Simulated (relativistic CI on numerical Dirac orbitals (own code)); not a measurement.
## Forbidden transitions in Bk58+

Computed by Dirac-Coulomb-Breit CI, orbitals from a KLI potential per configuration, model QED (radiative potential, 1s self-energy scaled to tabulated hydrogen-like ionisation energies), unscaled Slater integrals (own radial code, finite nucleus).

Configurations in the expansion (outside the closed core [Ar] 3d10): 4s²4p⁶4d³, 4s²4p⁶4d²4f, 4s²4p⁵4d⁴, 4s²4p⁵4d³4f, 4s4p⁶4d⁴, 4s4p⁶4d³4f, 4s²4p⁶4d4f5s, 4s²4p⁶4d²5s, 4s²4p⁶4d²5p, 4s²4p⁵4d³5s, 4p⁶4d⁴4f, 4s²4p⁶4d²5f, 4s4p⁶4d²4f5s, 4s²4p⁶4d5s5p, 4s²4p⁶4d²6s, 4s²4p⁶4d²6p, 4s²4p⁶4d²6f, 4s²4p⁶4d²7p, 4s²4p⁶4d4f², 4s²4p⁶4f³, 4s²4p⁵4d4f³, 4s4p⁶4d4f³, 4s²4p⁶4f²5s, 4p⁶4d⁵, 4p⁵4d⁶, 4p⁵4d⁵4f, 4s²4p⁶4d5s², 4s²4p⁶4f5s², 4s²4p⁵4d4f5s², 4s4p⁶4d4f5s². Double excitations out of closed p, d and f shells are left out; levels of such configurations are missing from the list, as are those of other unlisted configurations, and high levels can miss mixing partners. These lack a partner that the ground configuration has and come out too high: 4s²4p⁶4d²5p, 4s²4p⁵4d³5s, 4s²4p⁶4d²5f, 4s²4p⁶4d²6s, 4s²4p⁶4d²6p.

| λ vac (nm) | Lower | Upper | Type | A (s⁻¹) | E lower (cm⁻¹) | E upper (cm⁻¹) |
| --- | --- | --- | --- | --- | --- | --- |
| 13.987 | 4s²4p⁶4d³ ⁴P3/2 [10] | 4s²4p⁶4d³ ²D5/2 [19] | M1 | 2.65e+06 | 1248164 | 1963133 |
| 14.290 | 4s²4p⁶4d³ ⁴P5/2 [11] | 4s²4p⁶4d³ ²D5/2 [19] | M1 | 2.35e+06 | 1263345 | 1963133 |
| 14.646 | 4s²4p⁶4d³ ²G7/2 [5] | 4s²4p⁶4d³ ²F5/2 [15] | M1 | 1.18e+06 | 631441 | 1314229 |
| 14.676 | 4s²4p⁶4d³ ²G7/2 [5] | 4s²4p⁶4d³ ²F7/2 [14] | M1 | 8.73e+05 | 631441 | 1312829 |
| 14.947 | 4s²4p⁶4d³ ⁴F5/2 [2] | 4s²4p⁶4d³ ⁴P3/2 [10] | M1 | 1.99e+06 | 579121 | 1248164 |
| 14.995 | 4s²4p⁶4d³ ²D5/2 [7] | 4s²4p⁶4d³ ²D3/2 [16] | M1 | 2.47e+06 | 748987 | 1415893 |
| 15.040 | 4s²4p⁶4d³ ⁴P3/2 [10] | 4s²4p⁶4d³ ²P3/2 [18] | M1 | 3.07e+06 | 1248164 | 1913073 |
| 15.199 | 4s²4p⁶4d³ ⁴P3/2 [3] | 4s²4p⁶4d³ ⁴P5/2 [11] | M1 | 2.78e+06 | 605416 | 1263345 |
| 15.391 | 4s²4p⁶4d³ ⁴P5/2 [11] | 4s²4p⁶4d³ ²P3/2 [18] | M1 | 2.67e+06 | 1263345 | 1913073 |
| 15.419 | 4s²4p⁶4d³ ⁴F7/2 [8] | 4s²4p⁶4d³ ²G9/2 [17] | M1 | 4.45e+06 | 1200997 | 1849547 |
| 15.547 | 4s²4p⁶4d³ ²H9/2 [4] | 4s²4p⁶4d³ ²H11/2 [13] | M1 | 1.60e+06 | 628871 | 1272085 |
| 15.558 | 4s²4p⁶4d³ ⁴P3/2 [3] | 4s²4p⁶4d³ ⁴P3/2 [10] | M1 | 4.71e+06 | 605416 | 1248164 |
| 15.856 | 4s²4p⁶4d³ ⁴P1/2 [6] | 4s²4p⁶4d³ ²P1/2 [12] | M1 | 4.94e+06 | 633018 | 1263701 |
| 16.060 | 4s²4p⁶4d³ ⁴F9/2 [9] | 4s²4p⁶4d³ ²G9/2 [17] | M1 | 3.19e+06 | 1226901 | 1849547 |
| 16.080 | 4s²4p⁶4d³ ⁴F5/2 [2] | 4s²4p⁶4d³ ⁴F7/2 [8] | M1 | 5.73e+06 | 579121 | 1200997 |
| 16.518 | 4s²4p⁶4d³ ²D3/2 [1] | 4s²4p⁶4d³ ⁴P3/2 [3] | M1 | 3.26e+06 | 0 | 605416 |
| 16.722 | 4s²4p⁶4d³ ²H9/2 [4] | 4s²4p⁶4d³ ⁴F9/2 [9] | M1 | 2.68e+06 | 628871 | 1226901 |
| 16.794 | 4s²4p⁶4d³ ²G7/2 [5] | 4s²4p⁶4d³ ⁴F9/2 [9] | M1 | 1.52e+06 | 631441 | 1226901 |
| 17.268 | 4s²4p⁶4d³ ²D3/2 [1] | 4s²4p⁶4d³ ⁴F5/2 [2] | M1 | 4.19e+06 | 0 | 579121 |
| 17.558 | 4s²4p⁶4d³ ²G7/2 [5] | 4s²4p⁶4d³ ⁴F7/2 [8] | M1 | 1.37e+06 | 631441 | 1200997 |

Terms are leading LS components. Brackets give the number of a level in order of energy, since labels repeat. The list gives strong lines, with weight on those to low levels, among the lowest 400 of 9109 levels, so that lines to higher ones, which can be the strongest, are missing. Levels whose partners in the same complex of configurations lie outside the list can be far off, and so can their lines. Rates are taken at the computed energies, electric ones in the length gauge.

At this charge energies of transitions that change n are usually good to better than 1 %, and those within a shell (Δn = 0) to a few per cent.

LS names give the leading component of a level, which can be under half, so a name can repeat, a term be missing and a line seem to break the LS rules.

Cost: the calculation behind this took 12 s (wall time) on one thread of Arm Neoverse V2. The host was shared with other jobs, which can slow a run.
